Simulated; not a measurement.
The numbers below are computed, except where a source is named.
Task: The table gives one normalised radial function P(r) = r R(r) of Am2+ in [Rn] 5f(up 5, down 2) (r in bohr). Level of theory: non-relativistic Kohn-Sham, PBE, spin-polarised, spherical densities, point nucleus; relativity is left out, which matters for an element this heavy (a radial shooting solver on a logarithmic mesh with Libxc functionals).

r,P
0.001993,0.0030
0.00268,0.0052
0.003603,0.0091
0.004844,0.0154
0.006512,0.0257
0.008755,0.0416
0.01177,0.0647
0.01583,0.0950
0.02128,0.1283
0.02861,0.1527
0.03846,0.1460
0.05171,0.0822
0.06952,-0.0441
0.09347,-0.1794
0.1257,-0.2041
0.169,-0.0284
0.2272,0.2348
0.3054,0.2729
0.4106,-0.0603
0.5521,-0.4204
0.7422,-0.3072
0.9979,0.2629
1.342,0.7696
1.804,0.8460
2.425,0.5699
3.261,0.2483
4.384,0.0662
5.894,0.0093

Which n and l does it have? It may be an empty orbital.

Result: n = 6, l = 1: the number of nodes gives n - l - 1 = 4, the rise at small r (about r^(l+1)) gives l, and the extent must fit the shell. The curve is that of 6p down; the table hardly tells the two spins apart. 6p down: eigenvalue -33.059 eV, 4 radial nodes at r = 0.0634, 0.174, 0.394, 0.882 bohr, <r> = 1.85 bohr, 90 % of the charge inside 2.66 bohr.

Timing: the run behind this needed 0.36 s (wall time) on one thread (processor not recorded).
